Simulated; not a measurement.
Neutral curium inside a hard spherical wall (all orbitals vanish at R), configuration held at [Rn] 5f7 6d1 7s2 and not refilled when levels cross. Calculated with a radial shooting solver on a logarithmic mesh with Libxc functionals: scalar-relativistic Kohn-Sham, r2SCAN, spin-unpolarised, spherical densities, finite nucleus; meta-GGA in the generalised Kohn-Sham scheme; Fermi nuclear charge, rms radius 5.8153 fm. Eigenvalues in eV, with the zero of energy where the potential of the charges vanishes at infinity; a dash marks a level that is unbound or too diffuse for the functional's potential to be trusted. A positive occupied level is held by the wall or, in an anion where self-interaction has pushed it up, behind a barrier. The pressure on the wall is -dE/dV.

R (bohr)  E (hartree)  kinetic (hartree)    e(6p)   e(5f)   e(7s)   e(6d)  e(7p, empty)  e(7d, empty)  pressure (GPa)
free      -31202.8922          37340.907  -26.864  -6.784  -4.623  -1.913        -0.949             -               0
20        -31202.8922          37340.907  -26.864  -6.784  -4.623  -1.913        -0.948         0.960        < 0.0001
15        -31202.8922          37340.907  -26.862  -6.782  -4.621  -1.910        -0.934         1.691        0.000140
12        -31202.8920          37340.910  -26.836  -6.755  -4.604  -1.887        -0.859         2.765         0.00408
10        -31202.8903          37340.925  -26.727  -6.646  -4.525  -1.791        -0.633         4.176          0.0450
6         -31202.7835          37341.526  -24.556  -4.415  -2.197   0.330         3.933        15.179            7.28
5         -31202.5816          37342.437  -22.628  -2.334   1.013   2.619         9.535        25.286            32.0
3         -31198.5549          37359.505   -6.277  15.773  43.558  26.326        69.897        108.88            1880
2.5       -31192.2688          37383.914   11.901  33.032  93.511  52.715        132.06        184.68            7650

Run times: 9 timed runs behind this took 0.19 to 0.23 s of wall time each (median 0.22 s), on one thread (processor not recorded).
